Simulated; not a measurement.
System: SiH2S, charge 0, singlet. This is the silylene HSi–SH in its trans form, with a singlet ground state. SiH2S (SMILES [SiH]S).
B3LYP-D3(BJ)/def2-TZVP minimum from the program:
```
S
H 1 1.3464
Si 1 2.1320 2 97.61
H 3 1.5222 1 89.54 2 -180.00
```
Charge 0, spin multiplicity 1.

Total energies in cc-pV(T+d)Z, 12 correlated electrons, 10 frozen orbitals. Open shells are spin-unrestricted; no spin-orbit coupling. Cores are frozen in correlated methods. No relativity. The restricted determinant of H2SSi ([SiH]S, singlet) is unstable towards broken spin symmetry in at least one set run.

| method | program | energy (Eh) | minus CCSDT(Q) (mEh) |
|---|---|---|---|
| HF | unnamed code | -687.64402 | 336.10 |
| MP2 | unnamed code | -687.92668 | 53.44 |
| CCSD | unnamed code | -687.96298 | 17.14 |
| CCSD(T) | unnamed code | -687.97790 | 2.22 |
| CCSDT(Q) | unnamed code | -687.98012 | 0.00 |
